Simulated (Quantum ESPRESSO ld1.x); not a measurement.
Ac LXVIII, 22 electrons, occupied as [Ne] 3s1.5 3p6 3d4 4s0.5 (fractional occupations, a model configuration). Method: Dirac Kohn-Sham, HCTH/120, spin-unpolarised, spherical densities, point nucleus; open shells fill j = l - 1/2 first; computed with ld1.x of Quantum ESPRESSO 7.5.

Normalised radial functions P(r) = r R(r) (large component), r in bohr:

r,2p1/2,3d5/2
0.002044,0.3280,0.0004
0.002578,0.4166,0.0009
0.003252,0.5327,0.0016
0.004101,0.6848,0.0032
0.005171,0.8830,0.0061
0.006574,1.1489,0.0118
0.008291,1.4762,0.0221
0.01046,1.8800,0.0409
0.01319,2.3581,0.0747
0.01663,2.8910,0.1338
0.02114,3.4501,0.2381
0.02666,3.9148,0.4030
0.03362,4.1921,0.6565
0.0424,4.1650,1.0197
0.0539,3.7391,1.5111
0.06797,2.9747,2.0507
0.08572,2.0274,2.5405
0.1081,1.1377,2.8109
0.1363,0.5000,2.7015
0.1733,0.1545,2.1533
0.2186,0.0334,1.3787
0.2756,0.0044,0.6673
0.3476,0.0003,0.2275
0.4384,0.0000,0.0498
0.5573,0.0000,0.0057
0.7028,0.0000,0.0003
0.8864,0.0000,0.0000

2p1/2: eigenvalue -24049 eV, 0 radial nodes, <r> = 0.0480 bohr, 90 % of the charge inside 0.0809 bohr. 3d5/2 (empty): eigenvalue -7731.1 eV, 0 radial nodes, <r> = 0.136 bohr, 90 % of the charge inside 0.207 bohr.

Cost: the run behind this took 0.95 s (wall time) on one thread (processor not recorded).
